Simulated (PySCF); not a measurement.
A series of related molecules.

All values: PBE0/pcSseg-1 (PySCF) at GFN2-xTB geometries, gas phase, one conformer each.

Task: Rank by the lowest Hirshfeld charge on any atom, highest value first.
A. `C#C[SiH2][C@@H]1[SiH2]SCC1=O`
B. `C#CC[C@H]1CCS[SiH2]1`
C. `C#C[SiH2][C@@H]1COCS[SiH2]1`
D. `C#C[SiH2]S[C@@H]1CCS[SiH2]1`
E. `C#C[SiH2][C@H]1[SiH2]CS[SiH2]1`
F. `[SiH2]1SCC[C@@H]1[Si@H](C#N)C#C`

Result: B (-0.116 e), D (-0.155 e), F (-0.192 e), C (-0.203 e), A (-0.236 e), E (-0.279 e).

Task: Rank by LUMO energy, highest first.
A. `C#C[SiH2]N[C@@H]1CCS[SiH2]1`
B. `C#C[SiH2][C@@H]1[SiH2]SCC1=O`
C. `C#CC[C@H]1CCS[SiH2]1`
D. `C#C[SiH2][C@@H]1CCS[SiH2][SiH2]1`
E. `C(#C)[SiH2][C@@H]1[SiH2]SCC1`

Result: C (0.23 eV), E (-0.26 eV), A (-0.40 eV), D (-0.57 eV), B (-1.12 eV).

Task: Rank by HOMO–LUMO gap, highest first.
A. `C#C[SiH2][C@@H]1C[SiH2]S[SiH2]1`
B. `C#C[SiH2][C@H]1CCS[SiH2]1`
C. `C#C[SiH2]N[C@@H]1CCS[SiH2]1`
D. `C#C[SiH2][C@@H]1[SiH2]SCC1=O`
E. `[SiH2](C#C)S[C@H]1[SiH2]SCC1`
F. `C#C[Si@@H](C#N)[C@H]1CCS[SiH2]1`

Result: A (6.80 eV), B (6.49 eV), C (6.34 eV), E (6.19 eV), F (6.00 eV), D (5.81 eV).

All values together:

| SMILES | change | formula | μ (D) | HOMO (eV) | LUMO (eV) | lowest IAO charge (e) | highest IAO charge (e) | lowest Hirshfeld charge (e) | highest Hirshfeld charge (e) |
| --- | --- | --- | --- | --- | --- | --- | --- | --- | --- |
| C#C[SiH2][C@H]1CCS[SiH2]1 | parent | C5H10SSi2 | 2.23 | -6.75 | -0.26 | -0.646 (C) | +0.773 (Si) | -0.192 (C) | +0.356 (Si) |
| C#C[SiH2]S[C@@H]1CCS[SiH2]1 | S inserted into a Si-C bond | C5H10S2Si2 | 1.58 | -6.82 | -0.63 | -0.452 (C) | +0.696 (Si) | -0.155 (C) | +0.335 (Si) |
| C#C[SiH2][C@@H]1CCCS[SiH2]1 | CH2 inserted into a C-C bond | C6H12SSi2 | 2.25 | -6.69 | -0.18 | -0.649 (C) | +0.767 (Si) | -0.193 (C) | +0.354 (Si) |
| C#C[SiH2][C@@H]1COCS[SiH2]1 | O inserted into a C-C bond | C5H10OSSi2 | 2.25 | -6.90 | -0.36 | -0.672 (C) | +0.769 (Si) | -0.203 (C) | +0.360 (Si) |
| C#C[SiH2][C@H]1[SiH2]CS[SiH2]1 | C replaced by Si | C4H10SSi3 | 1.69 | -6.69 | -0.29 | -0.936 (C) | +0.779 (Si) | -0.279 (C) | +0.352 (Si) |
| C#C[Si@@H](C#N)[C@H]1CCS[SiH2]1 | H on Si replaced by CN | C6H9NSSi2 | 4.28 | -7.00 | -1.00 | -0.645 (C) | +0.923 (Si) | -0.192 (N) | +0.420 (Si) |
| C#C[SiH2][C@@H]1[SiH2]SCC1=O | CH2 replaced by C=O | C5H8OSSi2 | 2.46 | -6.93 | -1.12 | -0.706 (C) | +0.796 (Si) | -0.236 (O) | +0.374 (Si) |
| C#C[SiH2][C@@H]1CCS[SiH2][SiH2]1 | SiH2 inserted into a Si-C bond | C5H12SSi3 | 1.98 | -6.64 | -0.57 | -0.625 (C) | +0.773 (Si) | -0.187 (C) | +0.357 (Si) |
| C#C[SiH2][C@@H]1C[SiH2]S[SiH2]1 | C replaced by Si | C4H10SSi3 | 2.62 | -7.14 | -0.33 | -0.640 (C) | +0.773 (Si) | -0.198 (S) | +0.355 (Si) |
| C#C[SiH2][C@H]1C=CS[SiH2]1 | C-C bond made double | C5H8SSi2 | 1.53 | -6.11 | -0.22 | -0.648 (C) | +0.782 (Si) | -0.191 (C) | +0.356 (Si) |
| C#CC[C@H]1CCS[SiH2]1 | Si replaced by C | C6H10SSi | 2.40 | -6.66 | 0.23 | -0.362 (C) | +0.672 (Si) | -0.116 (S) | +0.307 (Si) |
| C#C[SiH2]N[C@@H]1CCS[SiH2]1 | NH inserted into a Si-C bond | C5H11NSSi2 | 1.92 | -6.74 | -0.40 | -0.663 (N) | +0.900 (Si) | -0.238 (N) | +0.387 (Si) |

Conformers: `[CH:1]#[C:2][SiH2:3][C@H:4]1[CH2:5][CH2:6][S:7][SiH2:8]1` with C2–Si3–C4–C5 57°, Si3–C4–C5–C6 173°, C4–C5–C6–S7 -54°, C5–C6–S7–Si8 32°, C6–S7–Si8–C4 -5°; `[CH:1]#[C:2][SiH2:3][S:4][C@@H:5]1[CH2:6][CH2:7][S:8][SiH2:9]1` with C2–Si3–S4–C5 -76°, Si3–S4–C5–C6 51°, S4–C5–C6–C7 -175°, C5–C6–C7–S8 53°, C6–C7–S8–Si9 -32°, C7–S8–Si9–C5 6°; `[CH:1]#[C:2][SiH2:3][C@@H:4]1[CH2:5][CH2:6][CH2:7][S:8][SiH2:9]1` with C2–Si3–C4–C5 -59°, Si3–C4–C5–C6 175°, C4–C5–C6–C7 73°, C5–C6–C7–S8 -76°, C6–C7–S8–Si9 58°; `[CH:1]#[C:2][SiH2:3][C@@H:4]1[CH2:5][O:6][CH2:7][S:8][SiH2:9]1` with C2–Si3–C4–C5 -59°, Si3–C4–C5–O6 174°, C4–C5–O6–C7 78°, C5–O6–C7–S8 -78°, O6–C7–S8–Si9 55°; `[CH:1]#[C:2][SiH2:3][C@H:4]1[SiH2:5][CH2:6][S:7][SiH2:8]1` with C2–Si3–C4–Si5 -64°, Si3–C4–Si5–C6 150°, C4–Si5–C6–S7 -39°, Si5–C6–S7–Si8 36°, C6–S7–Si8–C4 -20°; `[CH:1]#[C:2][Si@@H:3]([C:4]#[N:5])[C@H:6]1[CH2:7][CH2:8][S:9][SiH2:10]1` with C2–Si3–C6–C7 63°, Si3–C6–C7–C8 174°, C6–C7–C8–S9 -54°, C7–C8–S9–Si10 32°, C8–S9–Si10–C6 -5°; `[CH:1]#[C:2][SiH2:3][C@@H:4]1[SiH2:5][S:6][CH2:7][C:8]1=[O:9]` with C2–Si3–C4–Si5 53°, Si3–C4–Si5–S6 -96°, C4–Si5–S6–C7 -7°, Si5–S6–C7–C8 -11°, S6–C7–C8–O9 -152°; `[CH:1]#[C:2][SiH2:3][C@@H:4]1[CH2:5][CH2:6][S:7][SiH2:8][SiH2:9]1` with C2–Si3–C4–C5 -173°, Si3–C4–C5–C6 165°, C4–C5–C6–S7 88°, C5–C6–S7–Si8 -71°, C6–S7–Si8–Si9 46°; `[CH:1]#[C:2][SiH2:3][C@@H:4]1[CH2:5][SiH2:6][S:7][SiH2:8]1` with C2–Si3–C4–C5 -59°, Si3–C4–C5–Si6 -173°, C4–C5–Si6–S7 35°, C5–Si6–S7–Si8 -10°, Si6–S7–Si8–C4 -11°; `[CH:1]#[C:2][SiH2:3][C@H:4]1[CH:5]=[CH:6][S:7][SiH2:8]1` with C2–Si3–C4–C5 -63°, Si3–C4–C5–C6 115°, C5–C6–S7–Si8 4°, C6–S7–Si8–C4 -7°, Si3–C4–Si8–S7 -111°; `[CH:1]#[C:2][CH2:3][C@H:4]1[CH2:5][CH2:6][S:7][SiH2:8]1` with C2–C3–C4–C5 -62°, C3–C4–C5–C6 172°, C4–C5–C6–S7 -53°, C5–C6–S7–Si8 31°, C6–S7–Si8–C4 -5°; `[CH:1]#[C:2][SiH2:3][NH:4][C@@H:5]1[CH2:6][CH2:7][S:8][SiH2:9]1` with C2–Si3–N4–C5 61°, Si3–N4–C5–C6 -85°, N4–C5–C6–C7 -172°, C5–C6–C7–S8 52°, C6–C7–S8–Si9 -30°, C7–S8–Si9–C5 3°.

Task: Give the shifts from the parent, `C#C[SiH2][C@H]1CCS[SiH2]1`.

Result: 
```
                          SMILES  change in μ (D)  change in HOMO (eV)  change in LUMO (eV)
     C#C[SiH2]S[C@@H]1CCS[SiH2]1            -0.65                -0.07                -0.37
     C#C[SiH2][C@@H]1CCCS[SiH2]1            +0.02                +0.06                +0.08
     C#C[SiH2][C@@H]1COCS[SiH2]1            +0.02                -0.15                -0.10
  C#C[SiH2][C@H]1[SiH2]CS[SiH2]1            -0.54                +0.06                -0.03
 C#C[Si@@H](C#N)[C@H]1CCS[SiH2]1            +2.05                -0.25                -0.74
    C#C[SiH2][C@@H]1[SiH2]SCC1=O            +0.23                -0.18                -0.86
C#C[SiH2][C@@H]1CCS[SiH2][SiH2]1            -0.25                +0.11                -0.31
 C#C[SiH2][C@@H]1C[SiH2]S[SiH2]1            +0.39                -0.39                -0.07
      C#C[SiH2][C@H]1C=CS[SiH2]1            -0.70                +0.64                +0.04
            C#CC[C@H]1CCS[SiH2]1            +0.17                +0.09                +0.49
     C#C[SiH2]N[C@@H]1CCS[SiH2]1            -0.31                +0.01                -0.14
```

Cost: 12 timed runs behind this (PBE0/pcSseg-1 NMR shielding; inputs of 16 to 21 atoms) needed 67 s to 2.6 min of wall time each (median 84 s), on one thread of various AMD EPYC, Arm Neoverse and Intel Xeon processors. The hosts were shared with other jobs.
